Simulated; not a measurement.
`[CH3][W](=[NH])(=[NH])[F]`, charge 0, multiplicity 1.

(1) Give a relaxed structure at PBE0-D4/def2-TZVP. (Best estimate.)

## Answers

(1) Computed: 
```xyz
10

C     1.0570    0.2757    1.0274
W    -0.1761    0.1770   -0.6868
N    -0.1888   -1.5247   -1.0691
N    -1.7222    0.7268   -0.0956
F     0.4907    1.2368   -2.0877
H     0.6761   -0.3371    1.8453
H     2.0589   -0.0799    0.7673
H     1.1104    1.3138    1.3698
H    -0.6050   -2.4331   -1.2006
H    -2.7011    0.6447    0.1299
```
Point group Cs.
This is one stationary point; other conformers may exist.

Wall-clock times of runs on this molecule (10 atoms): PBE0-D4/def2-TZVP relaxation, 29 s; PBE0-D4/def2-TZVP vibrational analysis, 2.7 min. They ran on 4 threads of Arm Neoverse V1. The hosts were shared, and the program was a development build.
